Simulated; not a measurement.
Values are calculated unless marked as measured or tabulated.
All-electron atom: Db in [Rn] 5f14 6d3 7s2.

Level of theory: scalar-relativistic Kohn-Sham, PBE, spin-unpolarised, spherical densities, finite nucleus; Fermi nuclear charge, rms radius 5.96 fm (estimated from 0.836 A^(1/3) + 0.57 fm); hard spherical wall at 10 bohr (a radial shooting solver on a logarithmic mesh with Libxc functionals).

Energy parts (eV):
| part | energy |
|---|---|
| total | -1073440.87 |
| kinetic | 1351046.82 |
| electron-nucleus | -2798591.86 |
| Hartree | 390520.92 |
| exchange-correlation | -16416.76 |

Orbitals (lengths in bohr, moments of r in powers of bohr; <r^-3> diverges for s and p1/2):
| orbital | occ. | eigenvalue (eV) | <r^2> | <r^-3> |
|---|---|---|---|---|
| 1s | 2 | -161628.6 | 0.0001756 | - |
| 2s | 2 | -31899.08 | 0.002575 | - |
| 2p | 6 | -25002.75 | 0.002515 | 85360 |
| 3s | 2 | -8384.340 | 0.01660 | - |
| 3p | 6 | -6523.979 | 0.01901 | 21840 |
| 3d | 10 | -5233.401 | 0.01607 | 2102 |
| 4s | 2 | -2298.846 | 0.07467 | - |
| 4p | 6 | -1694.868 | 0.09123 | 6148 |
| 4d | 10 | -1202.956 | 0.09841 | 552.6 |
| 4f | 14 | -721.9530 | 0.09104 | 128.8 |
| 5s | 2 | -550.6561 | 0.2971 | - |
| 5p | 6 | -353.9702 | 0.3899 | 1656 |
| 5d | 10 | -181.1786 | 0.5163 | 127.3 |
| 6s | 2 | -83.7087 | 1.377 | - |
| 6p | 6 | -36.8344 | 2.252 | 264.9 |
| 5f | 14 | -23.4266 | 0.9668 | 18.02 |
| 7s | 2 | -6.3258 | 11.06 | - |
| 6d | 3 | -2.8721 | 7.866 | 7.248 |
| 7p | 0 | -0.9878 | 23.97 | 15.43 |
| 7d | 0 | 3.0058 | 40.25 | 1.588 |
| 6f | 0 | 4.5325 | 42.09 | 0.03070 |

The highest occupied level is 6d at -2.872 eV. The density falls to 0.001 e/bohr^3 at r = 4.91 bohr. The electron density at the nucleus is 2.137e+07 e/bohr^3 (large components only). The pressure on the wall is 0.0176 GPa.

The run behind this took 0.2 s of wall time on one thread (processor not recorded).
